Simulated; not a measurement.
`F[SiH2]C1(F)CO1` + `O[SiH3]` → `F[SiH2]O[SiH3]` + `FC1CO1` at 600 K and 1 bar (ligand exchange at the Si–C bond).

Isolated molecules relaxed with PBE0-D4/def2-TZVP; ΔE leaves out vibrations. CBS: MP2 limit from def2 TZ/QZ plus the TZ coupled-cluster correction, frozen cores. Each species was taken in one conformer, which may not be the lowest.

| species | CCSD(T)/CBS energy (Eh) | H − E (kJ/mol) | S (J/(mol·K)) |
| --- | --- | --- | --- |
| `F[SiH2]C1(F)CO1` | -642.35344 | 217.6 | 433.8 |
| `O[SiH3]` | -366.69042 | 135.7 | 307.9 |
| `F[SiH2]O[SiH3]` | -756.28164 | 188.3 | 432.9 |
| `FC1CO1` | -252.81736 | 167.1 | 318.6 |

H − E and S are ideal-gas, rigid-rotor, harmonic terms from PBE0-D4/def2-TZVP, for one conformer and one mirror image of each species. 1 Eh = 2625.50 kJ/mol, R = 8.31446 J/(mol·K).

Task: By hand: ΔE, ΔH, ΔS and ΔG.

Result: ΔE = (-756.28164) + (-252.81736) − (-642.35344) − (-366.69042) = -0.05514 Eh = -144.8 kJ/mol. Δ(H − E) = 188.3 + 167.1 − 217.6 − 135.7 = 2.1, so ΔH = -142.7 kJ/mol. ΔS = 432.9 + 318.6 − 433.8 − 307.9 = 9.8 J/(mol·K). ΔG = -142.7 − 600 × (9.8)/1000 = -148.6 kJ/mol.

Task: By hand: the equilibrium constant, and the temperature at which ΔG would vanish if ΔH and ΔS stayed fixed.

Result: log₁₀ K = −ΔG/(RT ln 10) = 12.9. ΔH and −TΔS have one sign here, so there is no such temperature.

The number of gas molecules stays the same, so ΔS is small and ΔH decides. A doubt of 5 kJ/mol in ΔE shifts log₁₀ K by 0.4 here. Other conformers and mirror images would add mixing entropy, several J/(mol·K) or more a flexible species. Modes under 60 cm⁻¹, often nearly free rotors, make the harmonic entropy too high. These are equilibria of isolated gas molecules and say nothing of rates. Largest T1 diagnostic: 0.013 (customary marks: 0.02 for closed shells, 0.045 for open ones).

ΔS is within the doubt of such terms, so its sign, and with it that verdict, could turn.

Wall times of runs on species here (6 to 10 atoms): PBE0-D4/def2-TZVP relaxation (4 runs), 6 to 56 s each; PBE0-D4/def2-TZVP vibrational analysis (4 runs), 22 s to 2.1 min each. They ran on 2 to 4 threads of Intel Xeon Platinum 8559C (where recorded). Some hosts were shared, so the times are rough. The program was a development build.
